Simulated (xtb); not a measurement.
chlorine atom (Cl), doublet; GFN2-xTB (xtb 6.7.1).

A correct input:

Here is a job for xtb.
```
$ xtb mol.xyz --gfn 2 --chrg 0 --uhf 1 --json

# file mol.xyz
1

Cl     0.00000000     0.00000000     0.00000000
```

It converges to -4.48253 Eh.

Edit:
```diff
-$ xtb mol.xyz --gfn 2 --chrg 0 --uhf 1 --json
+$ xtb mol.xyz --gfn 2 --uhf 1 --json
+# file .CHRG
+1
+
```

### Question
Predict the outcome of the edited job.

### Answer
A .CHRG file left from another job sets the charge, as no --chrg was typed. The run ends without an error, but with the wrong result: -3.80741 Eh against -4.48253 Eh for the correct input (423.6 kcal/mol). Signs: gap 0.00 eV in place of 12.43 eV.

Typing --chrg 1 by mistake gives the same result: both jobs compute Cl⁺ in place of the neutral atom.
